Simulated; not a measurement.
The gradient vanishes at this geometry of B2(CH3)4.

```xyz
18

B      0.0365     0.0000    -0.8775
B     -0.0365     0.0000     0.8775
C      1.3963     0.0000    -1.6645
H      2.3163     0.0000    -1.0639
H      1.4269    -0.8701    -2.3475
H      1.4269     0.8701    -2.3475
C     -1.3021     0.0000    -1.7005
H     -1.2037     0.0000    -2.7966
H     -1.9219    -0.8673    -1.4047
H     -1.9219     0.8673    -1.4047
C      1.3021     0.0000     1.7005
H      1.2037     0.0000     2.7966
H      1.9219    -0.8673     1.4047
H      1.9219     0.8673     1.4047
C     -1.3963     0.0000     1.6645
H     -2.3163     0.0000     1.0639
H     -1.4269    -0.8701     2.3475
H     -1.4269     0.8701     2.3475
```
Charge 0, spin multiplicity 1.

**Question.** Minimum or saddle, according to PBE-D3(BJ)/def2-TZVP, restricted as run?

**Answer.** Saddle of order 3, 126i, 97i, 72i cm⁻¹. Modes (cm⁻¹): 126i, 97i, 72i, 65, 77, 157, 239, 250, 325, 340, 418, 522 (the lowest ones). The lowest imaginary mode moves mainly H4, H16, H6, H5, H18. Stepping along it and relaxing lowers the energy by 8.24 kcal/mol: the network is kept, and the end is three-dimensional, 17 bonds (2 B with 3 neighbours, 4 C with 4 neighbours), SMILES CB(C)B(C)C (that point against this one: B–B 1.67 against 1.76 Å; C–B–B–C torsions 82/98° against 0/180°), and the point group is then D2 (minimum). The finite-difference Hessian keeps the D3 coordination weights fixed.
